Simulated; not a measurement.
F, 9 electrons, occupied as [He] 2s2 2p5 (the NIST ground configuration). Method: Dirac Kohn-Sham, LDA (Slater exchange, VWN5 correlation), spin-unpolarised, spherical densities, finite nucleus; open shells fill j = l - 1/2 first; Fermi nuclear charge, rms radius 2.8976 fm; computed with a radial shooting solver on a logarithmic mesh with Libxc functionals.

Normalised radial functions P(r) = r R(r) (large component), r in bohr:

| r | 1s1/2 | 2s1/2 | 2p3/2 |
|---|---|---|---|
| 0.0198 | 0.8551 | 0.2022 | 0.0077 |
| 0.03002 | 1.1820 | 0.2783 | 0.0168 |
| 0.04587 | 1.5669 | 0.3648 | 0.0367 |
| 0.07009 | 1.9307 | 0.4364 | 0.0772 |
| 0.1062 | 2.1304 | 0.4439 | 0.1527 |
| 0.1623 | 2.0035 | 0.3144 | 0.2853 |
| 0.2481 | 1.4782 | -0.0149 | 0.4827 |
| 0.376 | 0.7736 | -0.4923 | 0.7092 |
| 0.5746 | 0.2363 | -0.9186 | 0.8800 |
| 0.8711 | 0.0344 | -1.0006 | 0.8759 |
| 1.331 | 0.0015 | -0.7036 | 0.6763 |
| 2.034 | 0.0000 | -0.3054 | 0.3892 |
| 3.083 | 0.0000 | -0.0735 | 0.1561 |
| 4.711 | 0.0000 | -0.0071 | 0.0356 |
| 7.199 | 0.0000 | -0.0002 | 0.0036 |
| 10.91 | 0.0000 | 0.0000 | 0.0001 |
| 16.68 | 0.0000 | 0.0000 | 0.0000 |
| 25.28 | 0.0000 | 0.0000 | 0.0000 |
| 38.63 | 0.0000 | 0.0000 | 0.0000 |

1s1/2: eigenvalue -658.91 eV, 0 radial nodes, <r> = 0.177 bohr, 90 % of the charge inside 0.317 bohr. 2s1/2: eigenvalue -29.649 eV, 1 radial node at r = 0.244 bohr, <r> = 1.01 bohr, 90 % of the charge inside 1.63 bohr. 2p3/2: eigenvalue -11.274 eV, 0 radial nodes, <r> = 1.11 bohr, 90 % of the charge inside 1.95 bohr.

Time and hardware: the run behind this took 0.06 s of wall time on one thread of Intel Xeon Platinum 8375C. The host was shared with other jobs.
